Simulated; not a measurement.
A nudged elastic band was laid between two geometries of CH6OSi + FH + H2O (14 atoms, charge 0, multiplicity 1).

Computed with RKS B3LYP-D4/def2-SVP.

```json
{
 "movable images": "9",
 "climbing image": "yes",
 "spring": "5.0 eV/Å²",
 "optimiser": "quadratic models (default)",
 "start path": "through a guess of the saddle point",
 "force threshold": "0.05 eV/Å",
 "iteration limit": "60",
 "end points": "relaxed"
}
```

Initial state:

```xyz
14
Properties=species:S:1:pos:R:3
Si -0.069 -0.500 1.581
O 0.680 -0.544 0.064
C 0.163 -1.309 -1.021
H 0.027 0.902 2.065
H -1.468 -0.991 1.508
H 0.704 -1.374 2.512
H -0.903 1.559 -0.641
F -1.708 1.112 -0.361
H 0.925 1.090 -0.567
O 0.606 1.957 -0.912
H 0.112 -2.383 -0.769
H -0.838 -0.945 -1.302
H 0.843 -1.190 -1.878
H 0.926 2.615 -0.280
```

Final state:

```xyz
14
Properties=species:S:1:pos:R:3
Si -0.691 -0.207 1.823
O 0.962 -0.379 -0.244
C 0.571 -1.290 -1.246
H 0.575 0.437 2.246
H -1.662 -0.080 2.953
H -0.607 -1.643 1.471
H -0.638 1.774 -0.641
F -1.433 0.676 0.630
H 0.901 0.524 -0.625
O 0.151 2.045 -1.145
H 0.532 -2.298 -0.803
H -0.431 -1.062 -1.659
H 1.291 -1.319 -2.087
H 0.480 2.823 -0.673
```

Task: What changes between the two ends?

Result: Bonds broken: Si1–O2, H7–F8, H9–O10. Bonds formed: Si1–F8, O2–H9, H7–O10. CH6OSi + FH + H2O becomes CH4O + FH3Si + H2O.

Task: What energy profile does the band end with?

Result: It converged. The highest image is number 5 of 0 to 10, 0.52 eV above the first end and 0.75 eV above the last; the last end lies 0.23 eV below the first. A vibrational analysis at the climbing image gives 2 clearly imaginary modes (655i, 52i cm⁻¹): a point of higher order, so a lower path passes nearby. The orbitals stay closed-shell, which can raise the energy where a bond breaks towards radicals; this wasn't checked here.

```csv
image,path coordinate (Å),energy (eV),Si1–O2 (Å),H7–F8 (Å),H9–O10 (Å)
0,0.00,0.00,1.69,0.96,0.99
1,0.90,0.03,1.70,0.96,0.99
2,1.80,0.04,1.70,0.96,0.99
3,2.70,0.05,1.70,0.96,0.99
4,3.60,0.10,1.71,0.97,0.99
5,4.50,0.52,1.80,1.26,1.13
6,5.41,0.22,2.03,1.71,1.60
7,6.32,0.23,2.15,1.78,1.65
8,7.22,-0.06,2.51,1.86,1.74
9,8.13,-0.23,2.68,1.85,1.76
10,9.04,-0.23,2.65,1.86,1.77
```

Task: What is the geometry of the highest image?

Result: 
```xyz
14
Properties=species:S:1:pos:R:3:forces:R:3
Si -0.494 -0.250 1.416 0.00 0.00 0.00
O 0.155 -0.244 -0.266 0.00 0.00 0.00
C 0.533 -1.416 -0.976 0.00 0.00 0.00
H 0.373 0.312 2.492 0.00 0.00 0.00
H -1.966 -0.358 1.627 0.00 0.00 0.00
H -0.123 -1.722 1.554 0.00 0.00 0.00
H -0.502 2.015 -0.165 0.00 0.00 0.00
F -0.856 1.588 0.969 0.00 -0.01 0.00
H 0.147 0.869 -0.922 0.00 0.00 0.00
O -0.017 1.963 -1.160 0.00 0.00 0.00
H 0.925 -2.174 -0.282 0.00 0.00 0.00
H -0.328 -1.844 -1.518 0.00 0.00 0.00
H 1.317 -1.152 -1.704 0.00 0.00 0.00
H 0.836 2.412 -1.065 0.00 0.00 0.00
```

The run took 8.7 min on 4 CPU threads of a shared host.
